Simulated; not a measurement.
All-electron atom: Cm I in [Rn] 5f7 6d1 7s2.

All-electron calculation, scalar-relativistic Kohn-Sham, r2SCAN, spin-polarised, spherical densities, finite nucleus; open shells are filled with parallel spins first (spin-orbit coupling, left out, can overturn this in heavy ions); meta-GGA in the generalised Kohn-Sham scheme; Fermi nuclear charge, rms radius 5.8153 fm. Program: a radial shooting solver on a logarithmic mesh with Libxc functionals.

Energy parts (hartree):
| part | energy |
|---|---|
| total | -31203.2670 |
| kinetic | 37341.2702 |
| electron-nucleus | -79567.5324 |
| Hartree | 11533.3391 |
| exchange-correlation | -510.3439 |

Orbitals (lengths in bohr, moments of r in powers of bohr; r(max) is where P^2 peaks; r(90%) holds 90 % of the orbital's charge):
orbital  occ.  eigenvalue (hartree)  r(90%)      <r>       <r^4>    r(max)
1s down     1             -4734.883  0.0238  0.01280   1.558e-07  0.007508
1s up       1             -4734.883  0.0238  0.01280   1.558e-07  0.007508
2s up       1             -901.5520  0.0841  0.05370  0.00002087   0.04517
2s down     1             -901.5516  0.0841  0.05370  0.00002087   0.04517
2p up       3             -737.6356  0.0830  0.05065  0.00001987   0.03908
2p down     3             -737.6349  0.0830  0.05065  0.00001987   0.03908
3s up       1             -231.4384   0.204   0.1386   0.0007330    0.1282
3s down     1             -231.3946   0.204   0.1386   0.0007328    0.1282
3p up       3             -186.2481   0.215   0.1438   0.0009046    0.1320
3p down     3             -186.2020   0.215   0.1438   0.0009044    0.1320
3d up       5             -149.4016   0.203   0.1312   0.0007043    0.1083
3d down     5             -149.3662   0.203   0.1312   0.0007039    0.1082
4s up       1             -60.84909   0.427   0.2987     0.01445    0.2848
4s down     1             -60.82843   0.427   0.2988     0.01447    0.2849
4p up       3             -46.06088   0.466   0.3233     0.02047    0.3062
4p down     3             -46.04788   0.466   0.3234     0.02047    0.3063
4d up       5             -31.97246   0.494   0.3349     0.02548    0.3089
4d down     5             -31.95593   0.494   0.3349     0.02544    0.3090
4f up       7             -17.40066   0.505   0.3276     0.02752    0.2667
4f down     7             -17.36440   0.504   0.3276     0.02739    0.2669
5s up       1             -13.94047   0.869   0.6166      0.2519    0.5874
5s down     1             -13.81596   0.865   0.6139      0.2476    0.5856
5p up       3              -9.31494   0.987   0.6950      0.4173    0.6539
5p down     3              -9.14132   0.982   0.6915      0.4100    0.6513
5d up       5              -4.60691    1.17   0.8066      0.8197    0.7325
5d down     5              -4.39436    1.17   0.8033      0.8148    0.7291
6s up       1              -2.16366    1.91    1.344       5.863     1.234
6s down     1              -1.98618    1.95    1.367       6.342     1.243
6p up       3              -1.03065    2.41    1.669       14.93     1.478
6p down     3              -0.90276    2.48    1.710       16.85     1.497
5f up       7              -0.31966    1.93    1.209       7.128    0.9158
7s up       1              -0.18124    5.49    3.750       390.4     3.214
7s down     1              -0.14726    6.09    4.123       583.9     3.478
5f down     0              -0.11233    2.11    1.286       12.79    0.9160
6d up       1              -0.09256    4.83    3.013       245.2     2.182
6d down     0              -0.03229    5.92    3.576       516.2     2.366

The highest occupied level is 6d up at -2.519 eV. The configuration is held as typed, so some empty levels lie below it. Spin moment in Bohr magnetons: 8. The electron density at the nucleus is 9.647e+06 e/bohr^3 (large components only). The spin density at the nucleus is 29.5 e/bohr^3 (1s 0.4, 2s -2.5, 3s -37.3, 4s 49.1, 5s -152.1, 6s 119.5, 7s 52.4). The density falls to 0.001 e/bohr^3 at r = 5.24 bohr. Summed over all electrons, <r^2> = 97.95 bohr^2, which gives a Langevin (diamagnetic) susceptibility term of -77.6 x 10^-6 cm^3/mol. For comparison, the ionisation energy in NIST's Atomic Spectra Database is 5.992 eV (measured). In exact Kohn-Sham theory the highest level is minus the ionisation energy, but local and semilocal functionals leave it too shallow, through self-interaction and a potential that decays too fast; potentials with the right tail come closer.

Timing: the run behind this took 0.43 s of wall time on one thread (processor not recorded).
